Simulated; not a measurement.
Reactions of AsH₄OP (`PO[AsH2]`).

Computed with an electronic-structure code on PBE0-D4/def2-TZVP structures; ΔE is electronic, products minus reactants. CCSD(T)/CBS adds triple-zeta CCSD(T) − MP2 to the extrapolated MP2 energy (def2 sets, frozen cores). This one scheme is used for every species, atoms too. Functionals use def2-TZVPP. B3LYP here is the variant with VWN-RPA as its local correlation; programs differ in this. No spin–orbit coupling; open shells (•) take unrestricted orbitals. Spin–orbit coupling would lower the free atoms: a little for O. For As outer-core shells are correlated without core-valence functions, so the limit isn't a true one: a few kJ/mol of doubt a bond, and 10 to 20 or more in all where bonds break to atoms. Scalar relativity is left out up to krypton. One conformer a species, not always the lowest.

```tsv
reaction	B3LYP-D4 (kJ/mol)	CCSD(T)/CBS(def2) (kJ/mol)
`PO[AsH2]` + `N=C(F)F` → `FC(F)=NP` + `O[AsH2]`	9	11
`PO[AsH2]` + `C[SiH2][SiH2][AlH2]` → `C[SiH2][SiH2][AsH2]` + `[AlH2][O]P`	-204	-207
`PO[AsH2]` + `C[SiH2]C#N` → `N#C[SiH2]P` + `CO[AsH2]`	55	58
`PO[AsH2]` + `OCS[SiH3]` → `OCSP` + `[SiH3]O[AsH2]`	-65	-65
`PO[AsH2]` + `N[SiH2]NCO` → `OCN[AsH2]` + `N[SiH2]OP`	-47	-51
`PO[AsH2]` + `FB(F)N[SiH3]` → `[SiH3]N[AsH2]` + `FB(F)OP`	-6	-8
`PO[AsH2]` → As• + 4 H• + O• + P•	1924	1902
`PO[AsH2]` + `C[SiH2][SiH2]O` → `O[SiH2][AsH2]` + `C[SiH2]OP`	-162	-171
`PO[AsH2]` + `[SiH3]CC[SiH3]` → `[SiH3]CC[AsH2]` + `[SiH3]OP`	-95	-102
`PO[AsH2]` + `OCC[SiH2]O` → `OCC[AsH2]` + `O[SiH2]OP`	-101	-109
```

Largest T1 diagnostic: 0.014, for `N#C[SiH2]P`.

Wall times of runs on species here (5 to 14 atoms): PBE0-D4/def2-TZVPP single point (28 runs), 1.1 to 7 s each; PBE0-D4/def2-TZVP vibrational analysis (20 runs), 28 s to 4.5 min each. They ran on 2 to 4 threads of various AMD EPYC, Arm Neoverse and Intel Xeon processors (where recorded). Some hosts were shared, and the program was a development build.
